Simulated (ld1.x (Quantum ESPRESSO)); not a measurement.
# How hard is this nickel RRKJ potential?

```json
{
 "Element": "Ni",
 "Generator": "ld1.x (Quantum ESPRESSO) 7.5",
 "Type": "norm-conserving RRKJ (Kleinman–Bylander form)",
 "Functional": "PBE",
 "Relativity": "non-relativistic",
 "Frozen core": "[Ne] 3s2",
 "Valence charge": "16",
 "Reference configuration": "3p6 3d8 4s0 4p0 (charge +2)",
 "Partial waves": "3p (bound): rc 0.95 bohr; 3d (bound): rc 1.35 bohr; 4f channel at -0.15 Ry: rc 1.80 bohr; 4s (bound, empty): rc 2.20 bohr",
 "Local potential": "the s channel",
 "Core correction": "Bessel-smoothed model core inside 0.85 bohr"
}
```

The pseudo-atom Hamiltonian at the reference potential is diagonalised in spherical Bessel functions j_l(qr) that vanish at 20 bohr, with q² up to the cutoff. All-electron valence levels (Ry): 3p -6.6344, 4p -1.0972, 3d -2.0992, 4s -1.5663.

Question: How do the lowest levels (Ry) of each channel move with the cutoff, and are there ghosts?

Answer:

```json
{"cutoff (Ry)": "8", "p #1": "-1.7463", "p #2": "-0.6297", "d #1": "-0.6024", "d #2": "-0.2913", "f #1": "-0.2694", "s #1": "-1.5568", "Σ f·Δε (mRy)": "41303.2"}
{"cutoff (Ry)": "15", "p #1": "-3.0841", "p #2": "-0.8627", "d #1": "-0.6046", "d #2": "-0.2922", "f #1": "-0.2696", "s #1": "-1.5619", "Σ f·Δε (mRy)": "33258.8"}
{"cutoff (Ry)": "21", "p #1": "-4.3226", "p #2": "-0.9254", "d #1": "-0.6099", "d #2": "-0.2942", "f #1": "-0.2697", "s #1": "-1.5648", "Σ f·Δε (mRy)": "25785.6"}
{"cutoff (Ry)": "35", "p #1": "-6.1596", "p #2": "-0.9611", "d #1": "-0.6797", "d #2": "-0.3231", "f #1": "-0.2697", "s #1": "-1.5661", "Σ f·Δε (mRy)": "14205.4"}
{"cutoff (Ry)": "45", "p #1": "-6.4985", "p #2": "-0.9664", "d #1": "-1.0245", "d #2": "-0.4360", "f #1": "-0.2697", "s #1": "-1.5662", "Σ f·Δε (mRy)": "9413.6"}
{"cutoff (Ry)": "60", "p #1": "-6.6103", "p #2": "-0.9684", "d #1": "-1.8005", "d #2": "-0.5060", "f #1": "-0.2697", "s #1": "-1.5663", "Σ f·Δε (mRy)": "2534.8"}
{"cutoff (Ry)": "90", "p #1": "-6.6228", "p #2": "-0.9687", "d #1": "-2.0950", "d #2": "-0.5167", "f #1": "-0.2697", "s #1": "-1.5663", "Σ f·Δε (mRy)": "103.3"}
{"cutoff (Ry)": "110", "p #1": "-6.6279", "p #2": "-0.9687", "d #1": "-2.0985", "d #2": "-0.5168", "f #1": "-0.2697", "s #1": "-1.5663", "Σ f·Δε (mRy)": "45.6"}
{"cutoff (Ry)": "160", "p #1": "-6.6342", "p #2": "-0.9688", "d #1": "-2.0991", "d #2": "-0.5168", "f #1": "-0.2697", "s #1": "-1.5663", "Σ f·Δε (mRy)": "2.5"}
{"cutoff (Ry)": "200", "p #1": "-6.6343", "p #2": "-0.9688", "d #1": "-2.0992", "d #2": "-0.5168", "f #1": "-0.2697", "s #1": "-1.5663", "Σ f·Δε (mRy)": "1.4"}
{"cutoff (Ry)": "300", "p #1": "-6.6345", "p #2": "-0.9688", "d #1": "-2.0992", "d #2": "-0.5168", "f #1": "-0.2697", "s #1": "-1.5663", "Σ f·Δε (mRy)": "0.1"}
{"cutoff (Ry)": "400", "p #1": "-6.6345", "p #2": "-0.9688", "d #1": "-2.0992", "d #2": "-0.5168", "f #1": "-0.2697", "s #1": "-1.5663", "Σ f·Δε (mRy)": "0.0"}
```

Result: no extra level below or beside the all-electron valence levels (p, d, f, s tested); 10 mRy is reached at 140 Ry and 1 mRy at 230 Ry.

Its largest configuration-test error is -1314 meV.

Run time: the run behind this took 1.3 s (wall time) on one thread (processor not recorded).
